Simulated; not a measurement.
Two structures of CH5ClGeO, closed shell, reached by relaxing down either side of one saddle point (PBE0-D4/def2-TZVP). Energies are electronic, without zero-point energy. Computed with an electronic-structure code (basis: def2-TZVPP and def2-QZVPP); correlated methods freeze the cores. Filled d shells of the heavier atoms are correlated. The def2 sets are not built for correlating such inner shells, so the correlated values are less sure here. Extrapolation: Hartree–Fock as exp(−7.88 √X), correlation as X^−2.97. First:

```xyz
9
angstrom
Ge -0.2911 -0.6750 1.1464
Cl 1.4356 0.1944 2.1011
O -0.0196 -0.6943 -0.5936
C 0.1543 0.5273 -1.2795
H 1.0729 1.0371 -0.9695
H -0.4072 -2.1361 1.5722
H -1.4772 0.2362 1.4946
H -0.6924 1.2087 -1.1268
H 0.2249 0.3018 -2.3451
```

Second:

Ge1  (-0.788, -0.718, 0.559)
Cl2  (2.505, 1.297, 1.151)
O3  (-1.365, -0.533, -1.162)
C4  (-0.173, 0.219, -0.996)
H5  (1.449, 0.765, 0.627)
H6  (-0.303, -2.130, 0.859)
H7  (-1.719, -0.043, 1.558)
H8  (-0.296, 1.301, -1.054)
H9  (0.692, -0.158, -1.542)
(Å)

(1) Which bonds change from the first to the second?

(2) Give the saddle point's structure and its height above each. (Judge from chemistry; the value comes from the calculation.)

No T1 diagnostic of these runs exceeds 0.014.

## Answers

(1) CH₅ClGeO ([CH3][O][GeH2][Cl]) → CH₄GeO ([CH2]1[O][GeH2]1) + HCl; bonds formed: Ge1–C4, Cl2–H5; bonds broken: Ge1–Cl2, C4–H5.

(2) Computed: 329.8 kJ/mol above the first and 75.7 kJ/mol above the second (CCSD(T) at an estimated basis limit (MP2 extrapolated from triple and quadruple zeta, plus CCSD(T) − MP2 in triple zeta)).
Ge1  (-0.539, -0.594, 0.686)
Cl2  (1.787, 0.722, 1.438)
O3  (-1.243, -0.516, -0.961)
C4  (-0.055, 0.312, -1.040)
H5  (0.872, 0.536, 0.154)
H6  (0.105, -1.937, 0.979)
H7  (-1.340, 0.205, 1.698)
H8  (-0.283, 1.361, -1.233)
H9  (0.696, -0.091, -1.721)
(Å)

Labels in which every atom is bracketed show which atoms are joined, not bond orders.

For scale, one of the runs: CCSD(T)/def2-TZVPP, 222 basis functions (an equivalent command: `dft run in.yaml --threads 4`). Hardware: 4 CPU threads, shared host. Wall time 2.2 min; peak host memory 3.5 GiB.
